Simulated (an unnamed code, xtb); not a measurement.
**Relative energy of two structures of CH7BInN**

We compare X, a singlet given by its coordinates, with Y, a singlet given by its coordinates. Both are isolated molecules in the gas phase, relaxed with B3LYP-D3(BJ)/def2-SVP.

X (Å):

| atom | x (Å) | y (Å) | z (Å) |
| --- | --- | --- | --- |
| C | -0.1408 | -0.4239 | 2.8517 |
| B | 0.5178 | 0.4258 | 0.5186 |
| In | -1.9635 | 1.0175 | 0.3907 |
| N | -0.1505 | 0.6855 | 1.9045 |
| H | -0.6514 | -1.2940 | 2.4076 |
| H | 0.8859 | -0.7506 | 3.1033 |
| H | 0.2234 | 1.5248 | 2.3457 |
| H | 0.3815 | 1.4779 | -0.1523 |
| H | 1.6820 | 0.0553 | 0.5289 |
| H | -0.1872 | -0.4512 | -0.0621 |
| H | -0.6646 | -0.1662 | 3.7875 |

Close contacts (Å): C1–N4 1.46, B2–In3 2.55, B2–N4 1.56, In3–N4 2.39, C1–H5 1.10, C1–H6 1.11, C1–H11 1.10, B2–H8 1.26, B2–H9 1.22, B2–H10 1.27, In3–H8 2.45, In3–H10 2.35, N4–H7 1.02.

Y (Å):

```yaml
atoms:
  - { symbol: C, position_ang: [0.4480, 0.8404, 1.8770] }
  - { symbol: B, position_ang: [0.3751, 0.0470, 0.4671] }
  - { symbol: In, position_ang: [-1.8436, -1.2226, 1.2268] }
  - { symbol: N, position_ang: [-0.4860, 0.1565, 2.8370] }
  - { symbol: H, position_ang: [-0.8582, 0.7855, 3.5519] }
  - { symbol: H, position_ang: [0.0251, -0.5658, 3.3497] }
  - { symbol: H, position_ang: [1.4628, 0.9056, 2.3106] }
  - { symbol: H, position_ang: [1.1910, 0.3150, -0.3958] }
  - { symbol: H, position_ang: [-0.7828, 0.2581, -0.0279] }
  - { symbol: H, position_ang: [0.0953, 1.8784, 1.7597] }
  - { symbol: H, position_ang: [0.4181, -1.2022, 0.7010] }
```

Close contacts (Å): C1–B2 1.62, C1–N4 1.50, B2–In3 2.67, In3–N4 2.52, C1–H7 1.11, C1–H10 1.10, B2–H8 1.22, B2–H9 1.28, B2–H11 1.27, In3–H9 2.21, In3–H11 2.32, N4–H5 1.02, N4–H6 1.02.

**Question.** Which of the two would you expect CCSD(T)/def2-SVP + ΔMP2/def2-TZVPP electronic energies to favour?

**Answer.** Structure X; the calculation gives E(Y) − E(X) = +0.535 eV.

Level by level:

```tsv
level	geometry	E(Y) − E(X) (eV)	departure from the last row (eV)	job, with rough time for the two
B3LYP-D3(BJ)/def2-SVP	B3LYP-D3(BJ)/def2-SVP	+0.538	+0.003	optimisation, 41 s
HF/def2-SVP	B3LYP-D3(BJ)/def2-SVP	+0.589	+0.054	part of the CCSD(T) run
MP2/def2-SVP	B3LYP-D3(BJ)/def2-SVP	+0.557	+0.023	part of the CCSD(T) run
CCSD(T)/def2-SVP	B3LYP-D3(BJ)/def2-SVP	+0.542	+0.007	single point
CCSD(T)/def2-SVP + ΔMP2/def2-TZVPP	B3LYP-D3(BJ)/def2-SVP	+0.535		single point, 27 s
```

The levels shown agree on the order. The largest departure from CCSD(T)/def2-SVP + ΔMP2/def2-TZVPP is that of HF/def2-SVP, 0.054 eV. Levels run at GFN2-xTB geometries aren't shown. The last row adds to CCSD(T) the change of the MP2 difference between the two basis sets, here −0.007 eV.

With harmonic frequencies from B3LYP-D3(BJ)/def2-SVP (ideal gas, rigid rotor, one conformer each, 298.15 K, 1 atm): on the last row, ΔE + ΔZPE = +0.541, ΔH = +0.530, ΔG = +0.553 eV.

The correlated steps freeze 7 core orbitals; the filled d shell of In is correlated, in a basis made for valence electrons. Atoms past krypton carry core potentials in the def2 sets and no spin–orbit term is included. Codes used: unnamed code; the last row on 2 threads of Arm Neoverse V2 on a shared host.
